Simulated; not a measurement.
Computed with an electronic-structure code on PBE0-D4/def2-TZVP structures; ΔE is electronic, products minus reactants. CCSD(T)/CBS adds triple-zeta CCSD(T) − MP2 to the extrapolated MP2 energy (def2 sets, frozen cores). One conformer a species, not always the lowest.

`[OH][Al]1[CH2][NH]1` + `CC(C)BCl` → `[Cl][Al]1[CH2][NH]1` + `CC(C)BO`  (redistribution)

| species | CCSD(T)/CBS(def2) energy (Eh) |
| --- | --- |
| `[OH][Al]1[CH2][NH]1` | -412.36430 |
| `CC(C)BCl` | -603.58867 |
| `[Cl][Al]1[CH2][NH]1` | -796.37854 |
| `CC(C)BO` | -219.60044 |

(1) Work out ΔE.

Largest T1 diagnostic among the species: 0.013.

Results:

(1) ΔE = (-796.37854) + (-219.60044) − (-412.36430) − (-603.58867) = -0.02601 Eh = -68.3 kJ/mol.

Leaving LDA and LC-ωPBE aside and taking each functional with its dispersion term where it has one, the values, not all of them listed here, spread over 4.4 kJ/mol, from B97M-V to BLYP-D4. At CCSD(T), def2-SVP lies −17.1 kJ/mol from the extrapolated value and def2-TZVPP −1.5 kJ/mol. In def2-TZVPP, CCSD(T) changes the Hartree–Fock value by +8.1 kJ/mol (the triples alone add +0.5 kJ/mol) and MP2 changes it by +12.3 kJ/mol.

Wall-clock times of runs on species here (7 to 14 atoms): BLYP-D4/def2-TZVPP single point (4 runs), 0.8 to 2.5 s each; PBE0-D4/def2-TZVP vibrational analysis (4 runs), 33 s to 3.2 min each. They ran on 2 to 4 threads of various AMD EPYC and Arm Neoverse processors. The hosts were shared, so the times are rough. The program was a development build.
